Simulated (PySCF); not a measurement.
**From a computed spectrum to the compound**

A species of 7 atoms with charge 0 has these harmonic modes (PBE0, small Gaussian bases with core potentials, PySCF 2.14.0):

| cm⁻¹ | km/mol | symmetry |
| --- | --- | --- |
| 13 | 50.7 | a2'' |
| 55 | 9.7 | e' |
| 55 | 9.7 | e' |
| 118 | 7.0 | a2'' |
| 121 | 0.0 | e'' |
| 121 | 0.0 | e'' |
| 130 | 0.0 | a2' |
| 183 | 1.4 | e' |
| 183 | 1.4 | e' |
| 411 | 0.0 | a1' |
| 423 | 191.8 | e' |
| 423 | 191.8 | e' |
| 2132 | 753.6 | e' |
| 2132 | 753.6 | e' |
| 2155 | 0.0 | a1' |

Question: Which species is it, and in which structure?

Answer: Ho(NC)3 (singlet in the valence; each metal's 4f electrons, 10 of them, lie in its core potential, out of spins and levels):
```xyz
7

Ho    0.0000    0.0000    0.0000
N     2.1849    0.0000    0.0000
C     3.3720    0.0000    0.0000
N    -1.0925    1.8922    0.0000
C    -1.6860    2.9202    0.0000
N    -1.0925   -1.8922    0.0000
C    -1.6860   -2.9202    0.0000
```
Ideal gas at 298.15 K and 1 bar: S = 450.6 J/(mol K), Cp = 124.0 J/(mol K), H − H(0 K) = 29.3 kJ/mol (rigid rotor, harmonic modes, spin degeneracy alone, that of the 4f electrons in the core included; the modes under 60 cm⁻¹ make these uncertain). An lcecp potential fixes the number of 4f electrons, so in runs with it no electron can move into or out of that shell.
 This is one of several that fit.

The PySCF run behind this (7 atoms in its input) took 51 s on 2 threads of Arm Neoverse V2. The host was shared with other jobs, which can slow a run.
